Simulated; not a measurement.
Isoelectronic series with 19 electrons, all held in the configuration [Ar] 4s1, which need not be the ground one along the series. All-electron calculation, Dirac Kohn-Sham, BLYP, spin-unpolarised, spherical densities, point nucleus. Program: a radial shooting solver on a logarithmic mesh with Libxc functionals. Total energies (hartree) and orbital eigenvalues (eV):

| ion | E (hartree) | 4s1/2 | 3p3/2 | 3p1/2 |
|---|---|---|---|---|
| K | -602.31341 | -2.2449 | -18.4810 | -18.7503 |
| Ti3+ | -851.72159 | -29.2244 | -77.5216 | -78.2520 |
| Mn6+ | -1147.16174 | -74.0681 | -166.5017 | -168.0804 |
| Ni9+ | -1488.90197 | -135.3258 | -283.7604 | -286.7393 |
| Ga12+ | -1877.35908 | -212.7023 | -428.8810 | -434.0095 |
| Se15+ | -2313.04582 | -306.1552 | -601.7239 | -609.9831 |
| Rb18+ | -2796.56045 | -415.7484 | -802.2616 | -814.9015 |
| Zr21+ | -3328.58615 | -541.6078 | -1030.526 | -1049.105 |
| Tc24+ | -3909.89439 | -683.9042 | -1286.585 | -1313.015 |
| Pd27+ | -4541.35063 | -842.8463 | -1570.534 | -1607.125 |
| In30+ | -5223.92174 | -1018.679 | -1882.492 | -1932.007 |
| Te33+ | -5958.68509 | -1211.681 | -2222.592 | -2288.305 |
| Cs36+ | -6746.8394 | -1422.169 | -2590.989 | -2676.748 |
| Ce39+ | -7589.7176 | -1650.500 | -2987.852 | -3098.153 |
| Pm42+ | -8488.8023 | -1897.072 | -3413.365 | -3553.434 |
| Gd45+ | -9445.7436 | -2162.328 | -3867.729 | -4043.614 |
| Ho48+ | -10462.3807 | -2446.766 | -4351.158 | -4569.838 |
| Yb51+ | -11540.7681 | -2750.938 | -4863.883 | -5133.385 |
| Ta54+ | -12683.2063 | -3075.464 | -5406.150 | -5735.691 |
| Os57+ | -13892.2795 | -3421.036 | -5978.217 | -6378.370 |
| Au60+ | -15170.9021 | -3788.431 | -6580.360 | -7063.242 |
| Pb63+ | -16522.3754 | -4178.526 | -7212.867 | -7792.365 |
| At66+ | -17950.4585 | -4592.311 | -7876.043 | -8568.080 |

Run times: 23 timed runs behind this needed 0.07 to 0.08 s of wall time each (median 0.07 s), on one thread (processor not recorded).
